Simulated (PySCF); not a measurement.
CHO (SMILES [CH]=O), doublet, at a GFN2-xTB geometry.

The PySCF input:
```python
from pyscf import gto, scf

mol = gto.Mole()
mol.atom = '''
    C    -0.480854    0.337057    0.028066
    O     0.546855   -0.240731   -0.022264
    H    -1.489715   -0.096492    0.009715
'''
mol.basis = 'cc-pvdz'
mol.charge = 0
mol.spin = 1
mol.verbose = 3
mol.build()

mf = scf.UHF(mol)
mf.kernel()
```

**Question.** What HOMO energy does HF/cc-pVDZ (PySCF) give?

**Answer.** -10.41 eV

**Question.** Estimate the total energy that HF/cc-pVDZ returns for this input.

**Answer.** -113.2585 Eh

**Question.** What number of basis functions does HF/cc-pVDZ give?

**Answer.** 33

**Question.** Give the nuclear repulsion energy at the level HF/cc-pVDZ.

**Answer.** 26.4890 Eh

**Question.** Predict the dipole moment from HF/cc-pVDZ.

**Answer.** 2.16 D

**Question.** What Mulliken (on the basis functions themselves) charges in atom order does HF/cc-pVDZ give?

**Answer.** C1 0.13, O2 -0.21, H3 0.08

These values belong to the state on which the SCF converged, which isn't shown to be the lowest.
